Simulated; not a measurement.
Reactions of BrClH$_{2}$Si (`Cl[SiH2]Br`).

Gas-phase electronic energies from the program, PBE0-D4/def2-TZVP geometries. CBS: MP2 limit from def2 TZ/QZ plus the TZ coupled-cluster correction, frozen cores. This one scheme is used for every species. Functionals use def2-TZVPP. For Br, Se outer-core shells are correlated without core-valence functions, which leaves a few kJ/mol of doubt a bond. Scalar relativity is left out up to krypton. Each species was taken in one conformer, which may not be the lowest.

```json
{"reaction": "`Cl[SiH2]Br` + `F[Si](S)(Cl)Cl` → `F[Si](Cl)(Cl)S[SiH2]Cl` + HBr", "HF/CBS(def2) (eV)": "0.47", "ωB97X-V (eV)": "0.29"}
{"reaction": "`Cl[SiH2]Br` + `O[SiH3]` → `[SiH3]O[SiH2]Br` + HCl", "HF/CBS(def2) (eV)": "-0.36", "ωB97X-V (eV)": "-0.24"}
{"reaction": "`Cl[SiH2]Br` + `CN[SiH2]F` → `CN([SiH2]F)[SiH2]Cl` + HBr", "HF/CBS(def2) (eV)": "0.37", "ωB97X-V (eV)": "0.28"}
{"reaction": "`Cl[SiH2]Br` + H₂Se → `[SeH][SiH2]Br` + HCl", "HF/CBS(def2) (eV)": "0.45", "ωB97X-V (eV)": "0.36"}
{"reaction": "`Cl[SiH2]Br` + `C[SiH](N)Cl` → `C[SiH](Cl)N[SiH2]Cl` + HBr", "HF/CBS(def2) (eV)": "0.29", "ωB97X-V (eV)": "0.24"}
{"reaction": "`Cl[SiH2]Br` + HBr → `Br[SiH2]Br` + HCl", "HF/CBS(def2) (eV)": "0.06", "ωB97X-V (eV)": "0.05"}
```

Question: Give the CCSD(T)/CBS values in the same order. (An estimate is asked.)

Answer: the program gave: 0.29, -0.26, 0.27, 0.31, 0.24, 0.02 eV.

Largest T1 diagnostic: 0.011, for `CN([SiH2]F)[SiH2]Cl`.

Wall times of runs on species here (2 to 13 atoms): PBE0-D4/def2-TZVPP single point (14 runs), 0.2 to 9 s each on 2 to 4 threads, plus one NVIDIA H100 GPU for 3 of the runs; PBE0-D4/def2-TZVP vibrational analysis (10 runs), 1.5 s to 3.2 min each on 2 to 4 threads, plus one NVIDIA H100 GPU for 2 of the runs. They ran on AMD EPYC 7R13 or Arm Neoverse V1 (where recorded). Some hosts and some GPUs were shared, so the times are rough. The program was a development build.
